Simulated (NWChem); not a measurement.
```
       SMILES      formula       geometry optimised at
-  ----------  -----------  --------------------------
A  CS[SiH2]Cl     CH5ClSSi  B3LYP/6-31G* (spherical d)
B    Cl/C=C\F      C2H2ClF  B3LYP/6-31G* (spherical d)
C      [MgH2]         MgH2  B3LYP/6-31G* (spherical d)
D        [BH]  BH, singlet  B3LYP/6-31G* (spherical d)
```

Question: Rank by static isotropic polarisability, lowest first, as NWChem gives it at PBE0/6-31+G*. Flexible species stand in one conformer each, which need not be the lowest.

Answer: D (20.5 bohr³), C (28.8 bohr³), B (35.6 bohr³), A (65.7 bohr³)
